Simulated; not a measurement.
The numbers below are computed, except where a source is named.
The curium ion Cm2+ inside a hard spherical wall (all orbitals vanish at R), configuration held at [Rn] 5f8 and not refilled when levels cross. Code: a radial shooting solver on a logarithmic mesh with Libxc functionals. Model: scalar-relativistic Kohn-Sham, r2SCAN, spin-unpolarised, spherical densities, finite nucleus; meta-GGA in the generalised Kohn-Sham scheme; Fermi nuclear charge, rms radius 5.8153 fm. Eigenvalues in eV, with the zero of energy where the potential of the charges vanishes at infinity; a dash marks a level that is unbound or too diffuse for the functional's potential to be trusted. A positive occupied level is held by the wall or, in an anion where self-interaction has pushed it up, behind a barrier. The pressure on the wall is -dE/dV.

| R (bohr) | E (hartree) | kinetic (hartree) | e(5d) | e(6s) | e(6p) | e(5f) | e(7s, empty) | e(6d, empty) | pressure (GPa) |
|---|---|---|---|---|---|---|---|---|---|
| free | -31202.3635 | 37339.988 | -132.24 | -67.531 | -37.874 | -16.573 | -14.069 | -12.640 | 0 |
| 20 | -31202.3635 | 37339.988 | -132.24 | -67.531 | -37.874 | -16.573 | -14.069 | -12.640 | < 0.0001 |
| 12 | -31202.3635 | 37339.988 | -132.24 | -67.531 | -37.874 | -16.573 | -14.069 | -12.640 | < 0.0001 |
| 10 | -31202.3635 | 37339.988 | -132.24 | -67.531 | -37.874 | -16.573 | -14.067 | -12.640 | < 0.0001 |
| 8 | -31202.3635 | 37339.988 | -132.24 | -67.529 | -37.872 | -16.571 | -14.029 | -12.625 | 0.00171 |
| 7 | -31202.3634 | 37339.989 | -132.23 | -67.520 | -37.864 | -16.561 | -13.901 | -12.578 | 0.0153 |
| 4 | -31202.2779 | 37340.673 | -130.39 | -66.083 | -36.506 | -14.886 | -5.145 | -8.870 | 29.0 |
| 3.5 | -31202.0837 | 37342.036 | -128.00 | -64.245 | -34.539 | -12.681 | 3.781 | -4.858 | 128 |
| 2.5 | -31198.9788 | 37358.912 | -110.32 | -49.447 | -15.824 | 4.336 | 68.393 | 25.978 | 3270 |
| 2 | -31189.3310 | 37402.156 | -83.026 | -18.827 | 25.236 | 33.481 | 183.65 | 85.252 | 21400 |
| 1.5 | -31142.6625 | 37584.215 | -10.451 | 100.56 | 178.67 | 119.24 | 530.62 | 278.32 | 204000 |

Cost: 11 timed runs behind this took 0.14 to 0.17 s of wall time each (median 0.16 s), on one thread (processor not recorded).
